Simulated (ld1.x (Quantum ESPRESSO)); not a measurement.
# Logarithmic derivatives: Cf, RRKJ

ld1.x (Quantum ESPRESSO) 7.5 input, shortened:

```
&input
   title='Cf', zed=98., rel=2, dft='BLYP', iswitch=3,
   config='[Rn] 5f10 6d0 7s2 7p0', rel_dist='average'
 /
 &inputp
   pseudotype=2, tm=.false., lloc=0,
   nlcc=.true.
 /
4
6P  2  1   6.00   0.00  2.30  2.30  0.0
6D  3  2   0.00   0.00  3.05  3.05  0.0
5F  4  3  10.00   0.00  1.00  1.00  0.0
6S  1  0   2.00   0.00  1.40  1.40  0.0
 &test
   configts(1)='5f10 6s2 6p6 6d0 7s2 7p0'
 /
```

Open shells are filled in proportion to 2j + 1 (rel_dist='average').

Occupied shells without a wave of their own: 7s. They enter only through the test configuration that unscreens the potential, and ld1.x also counts them in the model core charge.

The phase is arctan(r·u′/u) with u = r·R(r), unwrapped; energies in Ry, scanned from -6 to 5 Ry. A pole is an energy at which the radial function vanishes at the test radius. The pseudo phase is shifted by a multiple of π to meet the all-electron one at the reference energy, and phase errors are pseudo minus all-electron; the curves can meet again beyond the range given. Levels narrower than the energy grid can be missing from the lists of poles.

```json
{"channel": "s", "radius (bohr)": "3.31", "reference energy (Ry)": "-4.10", "poles, all-electron": "-4.09, 1.31", "poles, pseudo": "-4.09, 1.26", "unbroken range about the reference energy with phases within 0.05 rad": "below 3.1", "phase error 1 Ry above the reference energy (rad)": "-0.000"}
{"channel": "p1/2", "radius (bohr)": "3.31", "reference energy (Ry)": "-2.50", "poles, all-electron": "-2.46, 2.22", "poles, pseudo": "-2.46, 2.13", "unbroken range about the reference energy with phases within 0.05 rad": "below 0.1", "phase error 1 Ry above the reference energy (rad)": "-0.001"}
{"channel": "p3/2", "radius (bohr)": "3.31", "reference energy (Ry)": "-1.55", "poles, all-electron": "-1.44, 3.06", "poles, pseudo": "-1.44, 2.85", "unbroken range about the reference energy with phases within 0.05 rad": "below 0.5", "phase error 1 Ry above the reference energy (rad)": "-0.002"}
{"channel": "d3/2", "radius (bohr)": "3.31", "reference energy (Ry)": "-0.07", "poles, all-electron": "0.57", "poles, pseudo": "0.57, 4.89", "unbroken range about the reference energy with phases within 0.05 rad": "the whole range", "phase error 1 Ry above the reference energy (rad)": "-0.000"}
{"channel": "d5/2", "radius (bohr)": "3.31", "reference energy (Ry)": "-0.04", "poles, all-electron": "0.69", "poles, pseudo": "0.69, 4.99", "unbroken range about the reference energy with phases within 0.05 rad": "below 2.3", "phase error 1 Ry above the reference energy (rad)": "-0.001"}
{"channel": "f5/2", "radius (bohr)": "3.31", "reference energy (Ry)": "-0.34", "poles, all-electron": "-0.31, 3.13", "poles, pseudo": "-0.31, 3.17", "unbroken range about the reference energy with phases within 0.05 rad": "below 4.8", "phase error 1 Ry above the reference energy (rad)": "+0.002"}
{"channel": "f7/2", "radius (bohr)": "3.31", "reference energy (Ry)": "-0.22", "poles, all-electron": "-0.18, 3.19", "poles, pseudo": "-0.18, 3.23", "unbroken range about the reference energy with phases within 0.05 rad": "below 4.9", "phase error 1 Ry above the reference energy (rad)": "+0.002"}
```

A Bessel basis up to 400 Ry misses an occupied level by 0.88 Ry, so cutoffs and ghosts were not judged. ld1.x takes every shell without a wave as core, so the model core holds the 7s electrons as well and exchange and correlation see them twice. This cancels in the reference configuration, but the file is broken for other ones, and its errors say nothing about a proper core correction.

Phases in the f7/2 channel:

```csv
E (Ry),all-electron,pseudo
-6.00,1.453,1.453
-5.48,1.448,1.448
-4.96,1.442,1.442
-4.44,1.435,1.435
-3.92,1.428,1.428
-3.40,1.419,1.419
-2.88,1.408,1.408
-2.36,1.394,1.394
-1.84,1.375,1.375
-1.32,1.349,1.349
-0.80,1.305,1.305
-0.28,0.839,0.838
0.24,-1.892,-1.891
0.76,-2.095,-2.093
1.28,-2.819,-2.804
1.80,-4.171,-4.159
2.32,-4.529,-4.523
2.84,-4.658,-4.654
3.36,-4.736,-4.730
3.88,-4.803,-4.795
4.40,-4.889,-4.872
4.92,-5.066,-5.014
```

The calculation behind this needed 2.7 s on one thread (processor not recorded).
